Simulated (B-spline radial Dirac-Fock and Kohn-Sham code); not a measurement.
# Magnetic form factor of the 6d shell of Np⁺

System: Np⁺, 1s2 2s2 2p6 3s2 3p6 3d10 4s2 4p6 4d10 4f14 5s2 5p6 5d10 5f3 6s2 6p6 6d1 7s1 7p1 (an excited configuration).

Method: relativistic Hartree-Fock (Dirac-Fock) wave functions, averaged over the configuration. Computed with a radial atomic solver. ⟨j_K⟩ is the integral of the 6d radial density with the spherical Bessel function j_K(4πsr), s = sin θ/λ.

```csv
s (Å⁻¹),⟨j0⟩,⟨j2⟩,⟨j4⟩
0,1.0000,0.0000,0.0000
0.05,0.8644,0.0526,0.0012
0.1,0.5546,0.1573,0.0144
0.15,0.2507,0.2248,0.0471
0.2,0.0559,0.2221,0.0864
0.25,-0.0280,0.1718,0.1134
0.3,-0.0422,0.1088,0.1200
0.35,-0.0265,0.0555,0.1092
0.4,-0.0051,0.0194,0.0884
0.45,0.0115,-0.0002,0.0648
0.5,0.0204,-0.0077,0.0430
0.6,0.0209,-0.0041,0.0126
0.7,0.0114,0.0051,-0.0004
0.8,0.0027,0.0106,-0.0024
0.9,-0.0020,0.0112,0.0003
1,-0.0030,0.0090,0.0037
1.1,-0.0019,0.0057,0.0060
1.2,0.0000,0.0028,0.0069
1.4,0.0029,-0.0005,0.0055
1.6,0.0035,-0.0008,0.0027
```

Radial moments of the shell: ⟨r²⟩ = 7.896, ⟨r⁴⟩ = 101.9, ⟨r⁶⟩ = 2038 in powers of bohr.
